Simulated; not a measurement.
Total energies of MnN tetraethynylporphyrin (C28H12MnN5) from the program at r2SCAN-D4/def2-SVP, gas phase (1 Eh = 27.2114 eV = 2625.5 kJ/mol). The reference geometry is relaxed at r2SCAN-D4/def2-SVP.

| state | geometry | energy (Eh) |
| --- | --- | --- |
| charge 0 singlet | reference | -2496.93188 |
| charge 1 doublet | reference | -2496.68362 |
| charge -1 doublet | reference | -2497.00516 |
| free C atom (triplet) | – | -37.78739 |
| free N atom (quartet) | – | -54.51540 |
| free H atom (doublet) | – | -0.49921 |
| free Mn atom (sextet) | – | -1150.79006 |

Single mean-field runs in def2-SVP are fitted with def2-universal-jkfit.

Work out the vertical ionisation energy to the doublet.

E(charge 1 doublet) − E(charge 0 singlet) = -2496.68362 − (-2496.93188) = 0.24826 Eh = 6.76 eV. For comparison, −ε of the highest occupied level is 5.10 eV at this level, 1.66 eV less.

Work out the vertical electron affinity, to the doublet.

E(charge 0 singlet) − E(charge -1 doublet) = -2496.93188 − (-2497.00516) = 0.07328 Eh = 1.99 eV. The basis lacks diffuse functions, which makes affinities too small.

Give the fundamental gap IE − EA, the Mulliken electronegativity (IE + EA)/2 and the hardness (IE − EA)/2.

From the values in Eh: IE − EA = 0.24826 − 0.07328 = 0.17498 Eh = 4.76 eV; (IE + EA)/2 = 4.37 eV; (IE − EA)/2 = 2.38 eV. The HOMO–LUMO gap of the same run is 1.63 eV, 3.13 eV smaller than the fundamental gap.

What is the binding energy per atom against free atoms?

Atoms: 28 × (-37.78739) + 5 × (-54.51540) + 12 × (-0.49921) + 1 × (-1150.79006) = -2487.40450 Eh. Binding: -2487.40450 − (-2496.93188) = 9.52738 Eh = 259.25 eV, or 5.64 eV for each of 46 atoms (no zero-point energy, no counterpoise term).

The restricted singlet is unstable towards broken spin symmetry in Hartree–Fock (as tested in another run); at r2SCAN-D4/def2-SVP this wasn't settled. At r2SCAN-D4/def2-SVP the gap within one spin of the charge 1 doublet nearly closes, so an electron or hole may be smeared out by delocalisation error.   The triplet lies 0.90 eV above the singlet at this level but is left out (at the level of its geometry, ⟨S²⟩ 2.39, where a pure state has 2.00).

Run times: 3 timed runs behind this (r2SCAN-D4/def2-SVP single point; inputs of 46 atoms) took 11 to 13 s of wall time each, on one NVIDIA H100 GPU, with 2 threads of AMD EPYC 7R13. Launch command: `dft run in.yaml --threads 2 --pin off --events-out ev --progress --plain --max-ram 22528MiB --backend cuda --devices 0, --max-vram 18GiB`. The hosts and some GPUs were shared with other jobs. The program was a development build.
